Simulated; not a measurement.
Problem. The mean radii <r> (bohr) of the occupied orbitals of an atom or ion are listed with their occupations. Method: scalar-relativistic Kohn-Sham, LDA (Slater exchange, VWN5 correlation), spin-polarised, spherical densities, finite nucleus; Fermi nuclear charge, rms radius of each element as measured or else 0.836 A^(1/3) + 0.57 fm; computed with a radial shooting solver on a logarithmic mesh with Libxc functionals.

orbital  occ.      <r>
1s down     1  0.01162
1s up       1  0.01162
2s up       1  0.04872
2s down     1  0.04872
2p up       3  0.04691
2p down     3  0.04691
3s up       1   0.1256
3s down     1   0.1256
3p up       3   0.1320
3p down     3   0.1319
3d up       5   0.1207
3d down     5   0.1205
4s up       1   0.2598
4s down     1   0.2600
4p up       3   0.2797
4p down     3   0.2800
4d up       5   0.2817
4d down     5   0.2822
4f up       5   0.2606

Name the element and its charge. Open shells, if any, are filled with parallel spins first.

Solution. Z = 102, nobelium, charge +51: No51+ in [Kr] 4d10 4f5. The 1s radius gives Z: for a bare nucleus <r> = (2 gamma + 1)/(2Z) with gamma = sqrt(1 - (Z/c)^2), 0.01145 bohr for Z = 102, and screening makes it slightly larger (0.01162 here). The occupations add up to 51, and the charge is Z minus that.

Timing: the run behind this needed 0.2 s of wall time on one thread (processor not recorded).
